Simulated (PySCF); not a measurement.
H$_{3}$BF$_{3}$N, charge -1, doublet, at the geometry of the source list (a state made from the parent by changing its charge; the spin is typed, not shown lowest) (in this run its highest filled SCF level lies above zero, so its values depend strongly on the basis, on diffuse functions most of all), with bond 2-1 at 1.6 times its length. Base run: R2SCAN/3-21G in PySCF.

Geometry (Å):
```xyz
8

B     -0.1045     0.5298     0.6698
F      1.9075     1.1004     1.2079
F     -0.7321    -0.2282     1.5935
F     -0.8543     1.5383     0.1773
N      0.1054    -0.5343    -0.6755
H     -0.5113    -0.2285    -1.4232
H     -0.1330    -1.4762    -0.3773
H      1.0768    -0.4873    -0.9707
```
Charge -1, spin multiplicity 2.
Orbitals are unrestricted.
All else is at PySCF's defaults.
Base energy -378.68840 Eh.

Variants of this job, named by their change:

```csv
change,ΔE vs base (mEh),SCF cycles,<S^2>,outcome
base,0.000,16,0.755,converged
level_shift = 0.5 (with mf.max_cycle = 100),-,79,-,not converged
solver = newton; init_guess = 1e,0.000,-,0.755,converged
init_guess = 1e,0.000,19,0.755,converged
init_guess = mod_huckel,0.000,17,0.755,converged
conv_tol_grad = 1e-7,0.000,22,0.755,converged
solver = newton,0.000,-,0.755,converged
init_guess = atom,0.000,16,0.755,converged
diis = off (with mf.max_cycle = 100),-,100,-,not converged
conv_tol = 1e-7,0.000,14,0.755,converged
DIIS = EDIIS,-,50,-,not converged
DIIS = ADIIS,0.000,25,0.755,converged
init_guess = sap,0.000,16,0.755,converged
```

Open shells are given as the SCF converged; they aren't shown to be the lowest states, and a large step between rows can be another state.
